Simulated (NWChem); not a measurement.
System: GaNH5F; SMILES of its parts N.[F][GaH2]

Here is an NWChem input.

```
start job
memory heap 200 mb stack 900 mb global 1100 mb
geometry units angstroms noautosym nocenter noautoz
  Ga    -0.435270     0.281155    -0.001052
  H     -0.857402     0.541431     1.500044
  H     -1.389065     0.292382    -1.261753
  F      1.245352     0.809645    -0.372249
  N      0.307338    -1.748574     0.039008
  H      1.288127    -1.552004    -0.167791
  H     -0.064708    -2.364306    -0.681948
  H      0.248146    -2.217761     0.941050
end
basis spherical
  Ga library 6-311g**
  H library 6-311g**
  F library 6-311g**
  N library 6-311g**
end
dft
  xc b3lyp
  iterations 150
end
property
  shielding 6 1 2 4 5 6 7
end
task dft property
```

Structure relaxed at the B3LYP/6-31G* (spherical d) level. B3LYP is NWChem's, with the RPA form of VWN correlation.

GIAO values for the isolated, static molecule; σ is the absolute isotropic shielding, δ = σ(reference) − σ with the isolated reference molecule computed at the same levels (19F: trichlorofluoromethane, 1H: tetramethylsilane, 15N: ammonia).

Atoms are numbered as in the input.

### Question
What results follow from this input? (B3LYP/6-311G** (spherical d), GIAO.) Quantities: σ Ga1 (ppm); δ H2 (ppm); δ F4 (ppm); δ N5 (ppm); δ H6 (rotor mean) (ppm).

### Answer
```json
{
 "σ Ga1 (ppm)": "1498.4",
 "δ H2 (ppm)": "5.25",
 "δ F4 (ppm)": "-209.7",
 "δ N5 (ppm)": "39.6",
 "δ H6 (rotor mean) (ppm)": "1.88"
}
```
